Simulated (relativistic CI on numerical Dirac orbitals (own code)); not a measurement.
# Radial parameters of Po9+

These numbers are calculated, not measured: Dirac-Coulomb-Breit CI, separate exchange-only KLI orbitals for each configuration, model QED, unscaled Slater integrals (own radial code, finite nucleus).

Slater integrals F^k, G^k are unscaled and averaged over j, outside the closed core [Kr] 4d10 4f14; ζ comes from projecting the Hamiltonian with its Breit term on Σ l·s of the shell.

- 5s2.5p6.5d7: F^2(5d,5d) = 98890, F^4(5d,5d) = 67351, ζ(5d) = 12720 cm⁻¹; <r>(5d) = 1.069, <r^2>(5d) = 1.289 (bohr units).
- 5s2.5p6.5d6.6s: F^2(5d,5d) = 99495, F^4(5d,5d) = 67788, ζ(5d) = 13061, G^2(5d,6s) = 27087 cm⁻¹; <r>(5d) = 1.062, <r^2>(5d) = 1.272, <r>(6s) = 1.621, <r^2>(6s) = 2.913 (bohr units).
- 5s2.5p6.5d6.5f: F^2(5d,5d) = 99395, F^4(5d,5d) = 67716, ζ(5d) = 13019, F^2(5d,5f) = 73157, F^4(5d,5f) = 47114, G^1(5d,5f) = 84915, G^3(5d,5f) = 52851, G^5(5d,5f) = 37828, ζ(5f) = 663.28 cm⁻¹; <r>(5d) = 1.063, <r^2>(5d) = 1.275, <r>(5f) = 1.492, <r^2>(5f) = 2.541 (bohr units).

Question: Give the Racah parameters of the d shell in 5s2.5p6.5d7.

Answer: B = F²/49 − 5F⁴/441 = 1255 cm⁻¹ and C = 35F⁴/441 = 5345 cm⁻¹.

In this model ζ of a weakly bound d, f or g electron outside closed shells comes out too small, for d by up to a factor of two or three and at times with the wrong sign; that of an outer p electron is too small as well.

Averages of the first 10 configurations, taken without configuration mixing, which lowers the lowest level and can move excited configurations by several eV; other configurations of the list can lie among them:

```csv
Configuration,Parity,States,Average energy above the lowest level (eV)
5s2.5p6.5d7,even,120,7.1
5s2.5p6.5d6.6s,even,420,45.8
5s2.5p6.5d6.5f,odd,2940,79.6
5s2.5p5.5d8,odd,270,93.5
5s2.5p6.5d5.6s2,even,252,87.2
5s2.5p6.5d6.6p,odd,1260,66.1
5s2.5p6.5d6.5g,even,3780,119.4
5s2.5p6.5d5.6s.6p,odd,3024,106.4
5s2.5p4.5d9,even,150,181.6
5s2.5p6.5d6.6d,even,2100,91.7
```

The run behind this took 1.9 s (wall time) on one thread (processor not recorded).
